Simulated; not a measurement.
The astatine ion At30+, configuration [Kr] 4d10 4f9.

All-electron calculation, scalar-relativistic Kohn-Sham, SCAN, spin-polarised, spherical densities, finite nucleus; open shells are filled with parallel spins first (spin-orbit coupling, left out, can overturn this in heavy ions); meta-GGA in the generalised Kohn-Sham scheme; Fermi nuclear charge, rms radius 5.5391 fm. Program: a radial shooting solver on a logarithmic mesh with Libxc functionals.

Energy parts (eV):
| part | energy |
|---|---|
| total | -610227.71 |
| kinetic | 698227.94 |
| electron-nucleus | -1474217.99 |
| Hartree | 175949.98 |
| exchange-correlation | -10187.64 |

Orbitals (lengths in bohr, moments of r in powers of bohr; <r^-3> diverges for s and p1/2):
| orbital | occ. | eigenvalue (eV) | <r^-3> |
|---|---|---|---|
| 1s up | 1 | -96955.47 | - |
| 1s down | 1 | -96955.50 | - |
| 2s up | 1 | -18411.25 | - |
| 2s down | 1 | -18410.82 | - |
| 2p up | 3 | -15806.25 | 34210 |
| 2p down | 3 | -15805.90 | 34210 |
| 3s up | 1 | -5237.099 | - |
| 3s down | 1 | -5230.801 | - |
| 3p up | 3 | -4493.580 | 8085 |
| 3p down | 3 | -4486.655 | 8110 |
| 3d up | 5 | -3769.448 | 955.9 |
| 3d down | 5 | -3763.643 | 958.7 |
| 4s up | 1 | -1928.799 | - |
| 4s down | 1 | -1917.533 | - |
| 4p up | 3 | -1675.597 | 2195 |
| 4p down | 3 | -1664.890 | 2180 |
| 4d up | 5 | -1396.182 | 242.3 |
| 4d down | 5 | -1385.286 | 240.2 |
| 4f up | 7 | -1100.058 | 55.45 |
| 4f down | 2 | -1087.545 | 55.11 |

The highest occupied level is 4f down at -1087.5 eV. The spin density at the nucleus is -68.0 e/bohr^3 (1s 0.0, 2s -16.9, 3s -138.9, 4s 87.8). Summed over all electrons, <r^2> = 4.912 bohr^2, which gives a Langevin (diamagnetic) susceptibility term of -3.89 x 10^-6 cm^3/mol. The electron density at the nucleus is 3.801e+06 e/bohr^3 (large components only).

Cost: the calculation behind this took 0.22 s on one thread (processor not recorded).
